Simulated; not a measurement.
Results of a calculation; reference values are marked as such.
All-electron atom: Lr87+ in [Ne] 3s2 3p4.

Code: a radial shooting solver on a logarithmic mesh with Libxc functionals. Model: Dirac Kohn-Sham, exchange-only PBE, spin-unpolarised, spherical densities, finite nucleus; open shells fill j = l - 1/2 first; Fermi nuclear charge, rms radius 5.95 fm (estimated from 0.836 A^(1/3) + 0.57 fm).

Energy parts (eV):
part                   energy
total              -738463.06
kinetic            1046746.88
electron-nucleus  -1833948.16
Hartree              56183.63
exchange             -7445.41

Orbitals (lengths in bohr, moments of r in powers of bohr; <r^-3> diverges for s and p1/2):
| orbital | occ. | eigenvalue (eV) | <r> | <r^-3> | small-component weight |
|---|---|---|---|---|---|
| 1s1/2 | 2 | -161970.6 | 0.01143 | - | 1.67e-01 |
| 2s1/2 | 2 | -38356.24 | 0.04666 | - | 4.08e-02 |
| 2p1/2 | 2 | -37558.09 | 0.03701 | - | 4.10e-02 |
| 2p3/2 | 4 | -30605.51 | 0.04855 | 54970 | 3.31e-02 |
| 3s1/2 | 2 | -15207.93 | 0.1166 | - | 1.59e-02 |
| 3p1/2 | 2 | -14906.98 | 0.1078 | - | 1.59e-02 |
| 3p3/2 | 2 | -13013.61 | 0.1255 | 16820 | 1.37e-02 |
| 3d3/2 | 0 | -12645.34 | 0.1061 | 3107 | 1.34e-02 |
| 3d5/2 | 0 | -12263.11 | 0.1112 | 2223 | 1.29e-02 |
| 4s1/2 | 0 | -7992.930 | 0.2216 | - | 8.20e-03 |

The highest occupied level is 3p3/2 at -13013.6 eV. Summed over all electrons, <r^2> = 0.1161 bohr^2, which gives a Langevin (diamagnetic) susceptibility term of -0.0919 x 10^-6 cm^3/mol. For comparison, the ionisation energy in NIST's Atomic Spectra Database is 13090 eV (theoretical). In exact Kohn-Sham theory the highest level is minus the ionisation energy, but local and semilocal functionals leave it too shallow, through self-interaction and a potential that decays too fast; potentials with the right tail come closer.

Beside tabulated values, note that spin-unpolarised runs miss the spin-polarisation part of the exchange energy of open shells.

Time and hardware: the run behind this took 0.05 s on one thread (processor not recorded).
